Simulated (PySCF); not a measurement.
Several species in one continuum solvent.

Computed with PySCF at PBE0/pcSseg-1, non-relativistic, each on one gas-phase PBE0-D3(BJ)/def2-SVP geometry that isn't relaxed in the solvent. The solvent is an IEF-PCM continuum (Bondi radii, 1.10 Å for H, scaled by 1.2). The model holds no explicit solvent molecules, cavitation or dispersion. Spin–orbit coupling is left out although an atom past zinc is present.

Question: Order them by E(solvent) − E(gas) in chloroform (ε = 4.711), most negative first (kcal/mol).
A. `[CH2:1]=[CH:2][CH2:3][C:4]([CH3:5])([CH3:6])[AsH2:7]` with C1–C2–C3–C4 -113°, C2–C3–C4–C5 -59°, C3–C4–As7–H -74° and -167°
B. `[CH3:1][C@@H:2]([CH2:3][AsH2:4])[CH:5]1[CH2:6][CH2:7]1` with C1–C2–C3–As4 -62°, C2–C3–As4–H -72° and -165°, C1–C2–C5–C6 154°
C. `[CH3:1][As:2]([CH3:3])[CH2:4][CH:5]1[CH2:6][CH2:7]1` with C1–As2–C4–C5 168°, As2–C4–C5–C6 149°
D. `[F:1][CH2:2][CH:3]=[C:4]([F:5])[F:6]` with F1–C2–C3–C4 113°

Answer: D (-2.3), C (-2.0), A (-1.6), B (-1.4).

| SMILES | charge | ΔE (kcal/mol) | polarisation term (kcal/mol) | HOMO shift (eV) | dipole gas (D) | dipole solvent (D) | atoms |
| --- | --- | --- | --- | --- | --- | --- | --- |
| FCC=C(F)F | 0 | -2.3 | -2.5 | +0.16 | 1.54 | 1.76 | 9 |
| C[As](C)CC1CC1 | 0 | -2.0 | -2.2 | -0.03 | 1.00 | 1.35 | 20 |
| C=CCC(C)(C)[AsH2] | 0 | -1.6 | -1.7 | +0.03 | 1.02 | 1.18 | 20 |
| C[C@@H](C[AsH2])C1CC1 | 0 | -1.4 | -1.5 | +0.01 | 1.14 | 1.34 | 20 |

The polarisation term is half the interaction of the solute with the induced surface charges.

Timing: 8 timed runs behind this (PBE0/pcSseg-1 NMR shielding; inputs of 9 to 20 atoms) needed 14 to 71 s of wall time each (median 39 s), on one thread of Arm Neoverse N1 or Arm Neoverse V2. The hosts were shared with other jobs, which can slow a run.
